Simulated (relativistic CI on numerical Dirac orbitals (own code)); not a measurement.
## Inner-shell lines of Co23+

Computed by Dirac-Coulomb-Breit CI, orbitals from a KLI potential per configuration, a model potential for QED, valence Slater integrals scaled by 0.85 (own radial code, finite nucleus).

Configurations in the expansion: 1s²2s², 1s2s²2p, 1s2s²3p, 1s²2s2p, 1s2s2p², 1s2s2p3p. Levels of other configurations are missing.

The table holds the strongest lines. The upper levels have an inner-shell vacancy. Auger decay, open to those above the ionisation limit, is not computed, and radiative decays to configurations outside the model are missing too. Absolute energies can be off by a few tenths of a per cent, so close lines can change order. LS names give the leading component, which can be well under half, for lower levels too. Brackets number the levels in order of energy.

```tsv
E (eV)	Upper	Lower	A (s⁻¹)	gA (s⁻¹)
7137.2	1s2s2p² ³P1 [14]	1s²2s2p ³P°2 [4]	1.46e+14	4.38e+14
7138.6	1s2s2p² ¹D2 [21]	1s²2s2p ¹P°1 [5]	1.45e+14	7.23e+14
7145.5	1s2s2p² ³P0 [13]	1s²2s2p ³P°1 [3]	6.85e+14	6.85e+14
7146.2	1s2s2p² ³D3 [17]	1s²2s2p ³P°2 [4]	2.73e+14	1.91e+15
7151.1	1s2s2p² ³P1 [14]	1s²2s2p ³P°1 [3]	1.00e+14	3.01e+14
7151.8	1s2s2p² ³P2 [23]	1s²2s2p ¹P°1 [5]	8.56e+13	4.28e+14
7152.8	1s2s2p² ³P2 [18]	1s²2s2p ³P°2 [4]	5.10e+14	2.55e+15
7154.1	1s2s2p² ³D2 [15]	1s²2s2p ³P°1 [3]	4.01e+14	2.00e+15
7155.2	1s2s2p² ³P1 [14]	1s²2s2p ³P°0 [2]	4.50e+14	1.35e+15
7159.5	1s2s2p² ³D1 [16]	1s²2s2p ³P°1 [3]	3.00e+14	9.01e+14
7159.5	1s2s2p² ¹P1 [24]	1s²2s2p ¹P°1 [5]	8.20e+14	2.46e+15
7164.1	1s2s²2p ¹P°1 [11]	1s²2s² ¹S0 [1]	5.27e+14	1.58e+15
7169.8	1s2s2p² ¹D2 [21]	1s²2s2p ³P°2 [4]	1.54e+14	7.68e+14
7175.6	1s2s2p² ³S1 [22]	1s²2s2p ³P°2 [4]	2.22e+14	6.65e+14
8323.3	1s2s2p3p ³P2 [43]	1s²2s2p ³P°2 [4]	6.13e+13	3.07e+14
8325.5	1s2s2p3p ³D2 [38]	1s²2s2p ³P°1 [3]	7.06e+13	3.53e+14
8327.2	1s2s2p3p ³D3 [44]	1s²2s2p ³P°2 [4]	7.70e+13	5.39e+14
8338.9	1s2s2p3p ¹P1 [63]	1s²2s2p ¹P°1 [5]	1.06e+14	3.17e+14
8342.0	1s2s2p3p ¹D2 [64]	1s²2s2p ¹P°1 [5]	6.66e+13	3.33e+14
8357.0	1s2s²3p ¹P°1 [32]	1s²2s² ¹S0 [1]	1.28e+14	3.83e+14
```

The run behind this took 0.31 s of wall time on one thread (processor not recorded).
